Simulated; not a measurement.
Neutral thorium, 90 electrons, occupied as [Rn] 6d(up 1, down 1) 7s2 (spins set by hand, not the high-spin state).

Calculated with a radial shooting solver on a logarithmic mesh with Libxc functionals: scalar-relativistic Kohn-Sham, PBEsol, spin-polarised, spherical densities, finite nucleus; Fermi nuclear charge, rms radius 5.7848 fm.

Energy parts (eV):
| part | energy |
|---|---|
| total | -719113.07 |
| kinetic | 837187.53 |
| electron-nucleus | -1812793.64 |
| Hartree | 268649.65 |
| exchange-correlation | -12156.61 |

Orbitals (lengths in bohr, moments of r in powers of bohr; r(max) is where P^2 peaks; r(90%) holds 90 % of the orbital's charge):
orbital,occ.,eigenvalue (eV),r(max),<r>,r(90%),<r^2>
1s,2,-109874.4,0.008456,0.01411,0.0261,0.0002787
2s,2,-20377.63,0.04998,0.05925,0.0925,0.004176
2p,6,-17068.30,0.04243,0.05487,0.0897,0.003690
3s,2,-5107.526,0.1413,0.1528,0.224,0.02675
3p,6,-4182.972,0.1435,0.1565,0.234,0.02844
3d,10,-3350.102,0.1171,0.1422,0.220,0.02364
4s,2,-1283.701,0.3150,0.3319,0.475,0.1243
4p,6,-981.1996,0.3356,0.3566,0.515,0.1443
4d,10,-666.5029,0.3391,0.3707,0.549,0.1582
4f,14,-329.4929,0.2961,0.3702,0.576,0.1610
5s,2,-282.8529,0.6598,0.6975,0.985,0.5436
5p,6,-190.5248,0.7326,0.7848,1.12,0.6910
5d,10,-90.8954,0.8343,0.9289,1.35,0.9797
6s,2,-45.8853,1.411,1.534,2.18,2.627
6p,6,-23.3609,1.676,1.877,2.70,3.960
6d,2,-3.1087,2.429,3.143,4.88,11.66
7s,2,-4.4416,3.518,4.048,5.88,18.47

The highest occupied level is 6d at -3.109 eV. The density falls to 0.001 e/bohr^3 at r = 5.46 bohr.

Cost: the calculation behind this took 0.41 s (wall time) on one thread (processor not recorded).
